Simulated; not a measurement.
`C[Si](O)(O)Cl` + NH₃ → `C[Si](N)(O)Cl` + H₂O  (ligand exchange at the Si–O bond)

Calculated with an electronic-structure code (gas phase, PBE0-D4/def2-TZVP geometries, no zero-point term in ΔE). CCSD(T)/CBS is the MP2 limit (def2-TZVPP, def2-QZVPP) plus CCSD(T) − MP2 in def2-TZVPP, frozen cores. This one scheme is used for every species. Functionals use def2-TZVPP. HSE06 is defined as in plane-wave codes. Each species was taken in one conformer, which may not be the lowest.

```json
{"level": "revPBE-D4", "ΔE (kJ/mol)": "42.7"}
{"level": "HSE06-D4", "ΔE (kJ/mol)": "44.6"}
{"level": "ωB97M-V", "ΔE (kJ/mol)": "47.7"}
{"level": "B2PLYP", "ΔE (kJ/mol)": "50.3"}
{"level": "PBE-QIDH", "ΔE (kJ/mol)": "46.6"}
{"level": "CCSD/def2-TZVPP", "ΔE (kJ/mol)": "48.5"}
{"level": "SCS-MP2/def2-QZVPP", "ΔE (kJ/mol)": "47.0"}
{"level": "MP2/CBS(def2)", "ΔE (kJ/mol)": "43.9"}
```

(1) What does CCSD(T)/CBS give? (Best estimate.)

(2) What do rigid-rotor, harmonic-oscillator terms from PBE0-D4/def2-TZVP frequencies (298.15 K, 1 bar) make of the CCSD(T)/CBS value? (Estimate.)

Largest T1 diagnostic among the species: 0.010.

Answers

(1) The calculation gave: +45.1 kJ/mol. The listed levels differ from it by -2.4, -0.5, 2.6, 5.2, 1.5, 3.4, 1.9, -1.2 kJ/mol.

(2) The program gave: ΔZPE = -2.3 kJ/mol, ΔH = +43.5 kJ/mol, ΔS = -1 J/(mol·K), ΔG = +43.7 kJ/mol.

The D4 term adds −3.3 kJ/mol with B3LYP and −1.8 kJ/mol with PBE0; it sums over pairs of atoms, weighted by their polarisabilities, and B3LYP, whose exchange is more repulsive, gets the larger term. Leaving LDA and LC-ωPBE aside and taking each functional with its dispersion term where it has one, the values, not all of them listed here, spread over 10.0 kJ/mol, from revPBE-D4 to B97M-V. In def2-TZVPP, CCSD(T) changes the Hartree–Fock value by −6.4 kJ/mol (the triples alone add −0.6 kJ/mol) and MP2 changes it by −7.6 kJ/mol.

CCSD(T)/CBS has its own doubt, a few kJ/mol and more with outer-core shells, so smaller differences from it don't rank the levels.

B3LYP here is the variant with VWN-RPA as its local correlation; programs differ in this.

Wall times of runs on species here (3 to 11 atoms): revPBE-D4/def2-TZVPP single point (4 runs), 0.2 to 2.3 s each on 2 to 4 threads; LC-wPBE/def2-TZVPP single point (3 runs), 0.75 to 2.9 s each on 2 to 4 threads; B97M-V/def2-TZVPP single point (4 runs), 0.55 to 10 s each on 2 to 4 threads; CCSD(T)/def2-QZVPP single point (2 runs), 1.4 to 10 s each on 2 threads; MP2/def2-QZVPP single point (2 runs), 7 to 24 s each on 4 threads; PBE0-D4/def2-TZVP vibrational analysis (4 runs), 0.8 s to 2.9 min each on 2 to 4 threads. They ran on various AMD EPYC and Arm Neoverse processors (where recorded). Some hosts were shared with other jobs. The program was a development build.
